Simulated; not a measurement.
Ideal-gas functions of CH₃BrF₂Sn (`[CH3][Sn]([F])([F])[Br]`) at 298.15 K and 1 bar, from a frequency run at PBE0-D4/def2-TZVP.

Molar mass 251.65 g/mol, point group Cs (symmetry number 1), electronic degeneracy 1, moments of inertia 184.078, 489.69, 501.787 u Å². Harmonic wavenumbers (cm⁻¹, unscaled): 41, 97, 117, 130, 163, 180, 273, 551, 638, 638, 792, 795, 1228, 1442, 1445, 3082, 3192, 3194.

Use S(trans) = R[1.5 ln M + 2.5 ln T − 1.1517]; rotational temperatures θ = 24.2544 K / I; S(rot) = R[ln(√π/σ · √(T³/θAθBθC)) + 1.5]; for each mode x = 1.438777 ν̃/T, S = R[x/(eˣ − 1) − ln(1 − e⁻ˣ)] and H = RT x/(eˣ − 1); 1 cm⁻¹ = 0.0119627 kJ/mol; R = 8.31446 J/(mol·K).

Q: By hand: the entropy, in J/(mol·K).

A: Translation 177.8. Rotation: θ = 0.1318, 0.0495, 0.0483 K, giving 121.8. Vibration, mode by mode: 21.80, 14.70, 13.18, 12.33, 10.52, 9.74, 6.60, 2.27, 1.63, 1.63, 0.90, 0.88, 0.15, 0.06, 0.06, 0.00, 0.00, 0.00, in all 96.4. Electronic 0.0. Sum 396.0 J/(mol·K).

Q: By hand: H − E and G − E in kJ/mol, counted from the electronic energy.

A: Zero-point energy ½ × 17998 × 0.0119627 = 107.7; thermal vibration 13.9; translation, rotation and pV give 4 RT = 9.9. H − E = 131.5 kJ/mol, and G − E = 131.5 − 298.15 × 396.0/1000 = 13.4 kJ/mol.

Vibration gives 24 % of the entropy, 62.0 J/(mol·K) of it from the modes under 150 cm⁻¹: soft modes count most, and the harmonic formula is weakest for them.

Wall-clock times of runs on this molecule (8 atoms): PBE0-D4/def2-TZVP relaxation, 25 s; PBE0-D4/def2-TZVP vibrational analysis, 2.6 min. They ran on 4 threads of Arm Neoverse V2. The hosts were shared, so the times are rough. The program was a development build.
